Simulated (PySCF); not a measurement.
AlH6NO3, neutral, multiplicity 1. Atoms are numbered in the order given.

```xyz
11

Al     0.0000     0.0000     0.2489
O      0.8807     1.4867     0.5073
H      1.6120     1.4851     1.1432
O      0.8472    -1.5060     0.5073
H      0.4802    -2.1386     1.1432
O     -1.7279     0.0193     0.5073
H     -2.0922     0.6535     1.1432
N      0.0000     0.0000    -1.7792
H     -0.9675     0.0189    -2.1286
H      0.4674    -0.8473    -2.1286
H      0.5001     0.8284    -2.1286
```

The structure is a stationary point at PBE-D3(BJ)/def2-SVP. The values are those of a single conformer.

Method: PBE0/pcSseg-1 (PySCF).

GIAO shieldings, no solvent; atoms alike by connectivity are averaged. δ = σ(ref) − σ: ¹⁷O against H2O (σ = 334.2 ppm); ¹H against TMS (σ = 31.56 ppm); ¹⁵N against NH3 (σ = 267.4 ppm), references at their B3LYP-D3(BJ)/def2-TZVP geometries, non-relativistic.

```tsv
atoms	nucleus	count	δ (ppm)
O2, O4, O6	¹⁷O	3	?
H9, H10, H11	¹H	3	2.55
H3, H5, H7	¹H	3	0.87
N8	¹⁵N	1	?
```

Task: What belongs in the gaps? (An estimate is asked for; the answer gives what the named calculation found.)

Result: 
- O2, O4, O6, δ (ppm): 17.0
- N8, δ (ppm): 36.9
